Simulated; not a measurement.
`FC[SiH2]CS` + `CBC` → `C[SiH2]CF` + `CBCS`  (redistribution)

Program: an electronic-structure code. Geometries: PBE0-D4/def2-TZVP. ΔE: electronic, gas phase. CBS: MP2 limit from def2 TZ/QZ plus the TZ coupled-cluster correction, frozen cores. Functionals use def2-TZVPP. One conformer a species, not always the lowest. Close contacts that the SMILES don't draw, and that count in the energies: S···B 2.15 Å in `CBCS`.

`FC[SiH2]CS`:

Cartesian coordinates in Å:
```
F 0.650 -2.110 -0.941
C 0.638 -0.782 -1.370
Si 0.789 0.357 0.132
C -0.666 0.063 1.280
S -2.232 0.532 0.495
H 1.466 -0.644 -2.073
H -0.300 -0.607 -1.905
H 2.075 0.086 0.832
H 0.773 1.770 -0.340
H -0.553 0.555 2.248
H -0.748 -1.011 1.468
H -1.891 1.791 0.175
```

`CBC`:

Z-matrix (Å, degrees):
```
C
B 1 1.558
H 1 1.093 2 113.7
H 1 1.102 2 105.5 3 114.6
H 1 1.092 2 115.1 3 -128.0
C 2 1.557 1 123.5 3 143.0
H 2 1.204 1 118.3 3 -36.9
H 6 1.102 2 105.4 1 -101.6
H 6 1.093 2 113.8 1 143.8
H 6 1.093 2 115.0 1 15.7
```

`C[SiH2]CF`:

```xyz
11

C     0.965    0.265   -1.225
Si    0.478    0.153    0.573
C    -1.348   -0.328    0.739
F    -1.589   -1.532    0.078
H     2.027    0.495   -1.330
H     0.395    1.043   -1.738
H     0.771   -0.686   -1.727
H     1.306   -0.859    1.282
H     0.639    1.465    1.263
H    -2.002    0.434    0.299
H    -1.642   -0.450    1.787
```

`CBCS`:

```xyz
11

C    -1.085    0.447    0.813
B    -0.050    0.597   -0.365
C     0.558   -0.638   -1.093
S     1.899   -0.195    0.098
H    -1.099   -0.548    1.272
H    -2.089    0.620    0.405
H    -0.947    1.188    1.604
H     0.167    1.671   -0.856
H     0.205   -1.648   -0.901
H     0.973   -0.537   -2.092
H     1.467   -0.957    1.115
```

CCSD(T)/CBS gives -20.2 kJ/mol.

Question: Another level gave -16.2 kJ/mol. Which?
A. SCS-MP2/def2-TZVPP
B. ωB97X-V/def2-TZVPP
C. HF/def2-TZVPP
D. PBE0/def2-TZVPP

Answer: B. ωB97X-V -16.2, PBE0 -25.4, SCS-MP2/def2-TZVPP -20.8, HF/def2-TZVPP 5.6 kJ/mol.

Largest T1 diagnostic among the species: 0.011.

In def2-TZVPP, CCSD(T) changes the Hartree–Fock value by −27.8 kJ/mol (the triples alone add −5.3 kJ/mol) and MP2 changes it by −32.9 kJ/mol. From PBE to PBE0 (25 % exact exchange), in def2-TZVPP and without D4, ΔE moves by +4.0 kJ/mol.

CCSD(T)/CBS has its own doubt, a few kJ/mol and more with outer-core shells, so smaller differences from it don't rank the levels.

Wall times of runs on species here (10 to 12 atoms): PBE0-D4/def2-TZVPP single point (4 runs), 3 to 6.5 s each on 2 to 4 threads; wB97X-V/def2-TZVPP single point (4 runs), 7.5 to 14 s each on 2 to 4 threads; PBE0-D4/def2-TZVP relaxation (4 runs), 24 to 40 s each on 2 to 4 threads; PBE0-D4/def2-TZVP vibrational analysis (3 runs), 88 s to 3.7 min each on 2 threads; CCSD(T)/def2-TZVPP single point (4 runs), 39 s to 9.5 min each on 2 to 4 threads. They ran on Arm Neoverse V1 or Arm Neoverse V2 (where recorded). Some hosts were shared, and the program was a development build.
